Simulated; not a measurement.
Gas-phase electronic energies from the program, PBE0-D4/def2-TZVP geometries. CCSD(T)/CBS adds triple-zeta CCSD(T) − MP2 to the extrapolated MP2 energy (def2 sets, frozen cores). This one scheme is used for every species. DFT in def2-TZVPP. B3LYP here is the variant with VWN-RPA as its local correlation; programs differ in this. Each species was taken in one conformer, which may not be the lowest.

Consider the ligand exchange at a B–C bond: `OCB(F)O[SiH3]` + H–F → `FB(F)O[SiH3]` + CH₃OH.

```csv
level,ΔE (kJ/mol)
B3LYP-D4,-134.1
SCS-MP2/def2-TZVPP,-136.6
CCSD/def2-TZVPP,-135.7
SCS-MP2/def2-QZVPP,-134.7
```

Q: What does CCSD(T)/CBS give? (Best estimate.)

A: the program gave: -128.1 kJ/mol. The listed levels differ from it by -6.0, -8.5, -7.6, -6.6 kJ/mol.

Largest T1 diagnostic among the species: 0.012.

The D4 term adds +10.0 kJ/mol with B3LYP and +5.6 kJ/mol with PBE0; it sums over pairs of atoms, weighted by their polarisabilities, and B3LYP, whose exchange is more repulsive, gets the larger term. In def2-TZVPP, CCSD(T) changes the Hartree–Fock value by +28.6 kJ/mol (the triples alone add +3.4 kJ/mol) and MP2 changes it by +30.2 kJ/mol.

CCSD(T)/CBS has its own doubt, a few kJ/mol and more with outer-core shells, so smaller differences from it don't rank the levels.

Wall times of runs on species here (2 to 12 atoms): PBE0-D4/def2-TZVPP single point (4 runs), 0.15 to 3.5 s each; PBE0-D4/def2-TZVP relaxation (4 runs), 0.76 s to 3.3 min each. They ran on 2 to 4 threads of Arm Neoverse V1 (where recorded). Some hosts were shared, so the times are rough. The program was a development build.
